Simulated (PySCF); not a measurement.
Screening by computed properties: pick the candidate that meets the target.

All species are isolated and taken at one optimised geometry, non-relativistic unless stated; the electronic structure was computed with PySCF and density fitting.

Dipoles, sizes and rotational constants follow the conformer. The torsions of the flexible species, by atom-mapped SMILES:
- `[CH3:1][C:2](/[CH:3]=[N:4]\[SiH3:5])=[CH:6]/[CH:7]=[O:8]`: C1–C2–C3–N4 120°, C2–C6–C7–O8 177°
- `[CH2:1]=[CH:2][P@@:3](=[O:4])([CH2:5][CH3:6])[CH2:7][OH:8]`: C1–C2–P3–O4 -1°, C2–P3–C5–C6 -74°, C2–P3–C7–O8 175°, H–O8–C7–P3 -47°
- `[CH2:1]=[CH:2][CH2:3][C@@:4]([CH3:5])([F:6])[S:7](=[O:8])(=[O:9])[Cl:10]`: C1–C2–C3–C4 117°, C2–C3–C4–C5 -54°, C3–C4–S7–O8 -174°
- `[CH2:1]=[CH:2][P@@:3](=[O:4])([OH:5])[CH:6]([CH3:7])[CH3:8]`: C1–C2–P3–O4 6°, C2–P3–C6–C7 64°, H–O5–P3–C2 -115°
- `[OH:1][Si@:2]([SiH3:3])([O:4][SiH3:5])[SiH2:6][S:7][SiH3:8]`: O1–Si2–O4–Si5 -167°, O1–Si2–Si6–S7 -171°, Si2–Si6–S7–Si8 171°, H–O1–Si2–Si3 66°

The conformers of `CC[Si@@H]1NC[C@H](CF)N1` and `C[C@H]1CC[C@H](C)CC1` aren't listed.

Question: Wanted: HOMO energy above -7.3 eV (PBE0/pcSseg-1) and HOMO–LUMO gap above 7.3 eV (PBE0/pcSseg-1), at GFN2-xTB geometries. Which candidate meets both?
A. `C(/C=O)=C(C)/C=N\[SiH3]`
B. `C=CC[C@@](C)(F)S(=O)(=O)Cl`
C. `CC[Si@@H]1NC[C@H](CF)N1`
D. `C=C[P@@](=O)(CC)CO`
E. `C=C[P@@](=O)(O)C(C)C`
F. `C[C@H]1CC[C@H](C)CC1`

Answer: C. Computed values:
```csv
species,HOMO energy,HOMO–LUMO gap
C=CC[C@@](C)(F)S(=O)(=O)Cl,-8.30 eV,6.76 eV
C[C@H]1CC[C@H](C)CC1,-8.15 eV,9.77 eV
C=C[P@@](=O)(O)C(C)C,-7.81 eV,7.15 eV
C=C[P@@](=O)(CC)CO,-7.37 eV,6.57 eV
C(/C=O)=C(C)/C=N\[SiH3],-7.19 eV,5.03 eV
CC[Si@@H]1NC[C@H](CF)N1,-6.47 eV,7.42 eV
```

Question: Wanted: smallest rotational constant below 0.8 GHz (GFN2-xTB) and dipole moment above 3.6 D (PBE0/pcSseg-1), at GFN2-xTB geometries. Which candidate meets both?
A. `[SiH3]O[Si@@]([SiH3])(O)[SiH2]S[SiH3]`
B. `C=C[P@@](=O)(CC)CO`
C. `CC(/C=N\[SiH3])=C/C=O`
D. `C=CC[C@@](C)(F)S(=O)(=O)Cl`
E. `O=[P@@](C=C)(C(C)C)O`

Answer: D. Computed values:
| species | smallest rotational constant | dipole moment |
| --- | --- | --- |
| [SiH3]O[Si@@]([SiH3])(O)[SiH2]S[SiH3] | 0.347 GHz | 1.41 D |
| C=CC[C@@](C)(F)S(=O)(=O)Cl | 0.648 GHz | 4.23 D |
| CC(/C=N\[SiH3])=C/C=O | 0.889 GHz | 3.80 D |
| C=C[P@@](=O)(CC)CO | 1.081 GHz | 3.48 D |
| O=[P@@](C=C)(C(C)C)O | 1.166 GHz | 2.31 D |

Run times: 7 timed runs behind this (PBE0/pcSseg-1 NMR shielding; inputs of 17 to 24 atoms) took 42 s to 1.9 min of wall time each (median 84 s), on one thread of various AMD EPYC and Intel Xeon processors (where recorded). Some hosts were shared with other jobs.
